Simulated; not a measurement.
Basis sets compared for HfCp2(NCS)2 (C12H10HfN2S2). Charge 0, multiplicity 1. Geometry PBE-D4/def2-SVP. The program on 2 threads of AMD EPYC 7R13 on a shared host and a share (18 GiB) of an NVIDIA H100 80GB HBM3; times are rough, and most runs start from earlier orbitals.

```xyz
27

Hf    0.062    0.095    0.183
C    -0.171    0.488   -2.304
C     1.072    1.072   -1.923
C     0.791    2.191   -1.077
C    -0.618    2.291   -0.932
C    -1.219    1.228   -1.673
H    -0.300   -0.370   -2.974
H     2.070    0.730   -2.226
H     1.537    2.840   -0.603
H    -1.152    3.033   -0.328
H    -2.295    1.034   -1.765
C    -1.199   -1.973   -0.530
C    -1.459   -1.826    0.861
C    -0.231   -2.022    1.564
C     0.784   -2.312    0.607
C     0.195   -2.269   -0.689
H    -1.939   -1.895   -1.335
H    -2.426   -1.581    1.315
H    -0.092   -1.945    2.650
H     1.840   -2.503    0.829
H     0.713   -2.462   -1.637
N     1.976    0.355    0.979
C     3.117    0.475    1.370
S     4.616    0.632    1.886
N    -1.079    1.014    1.673
C    -1.813    1.513    2.497
S    -2.778    2.171    3.581
```

In the def2 sets Hf takes a core potential; there is no spin–orbit coupling. Single mean-field runs in def2-TZVP are fitted with def2-universal-jkfit.

Binding counts from free atoms (Hf triplet, C triplet, H doublet, N quartet, S triplet) in the same basis, without a counterpoise term.

```json
{"level": "PBE-D4/def2-SVP", "functions": "314", "energy (Eh)": "-1415.7224", "HOMO (eV)": "-5.61", "LUMO (eV)": "-2.84", "binding per atom (eV)": "5.36", "wall time": "2.5 s"}
{"level": "PBE0-D4/def2-SVP", "functions": "314", "energy (Eh)": "-1415.7821", "HOMO (eV)": "-6.68", "LUMO (eV)": "-2.18", "binding per atom (eV)": "5.22", "wall time": "2.5 s"}
```

Problem. Estimate the rows for PBE-D4/def2-TZVP (with forces), PBE0-D4/def2-TZVP (with forces).

Solution. 
```csv
level,functions,energy (Eh),HOMO (eV),LUMO (eV),binding per atom (eV),wall time
PBE-D4/def2-TZVP (with forces),608,-1416.6230,-5.69,-2.91,5.30,4.1 s
PBE0-D4/def2-TZVP (with forces),608,-1416.6795,-6.71,-2.20,5.17,4.3 s
```
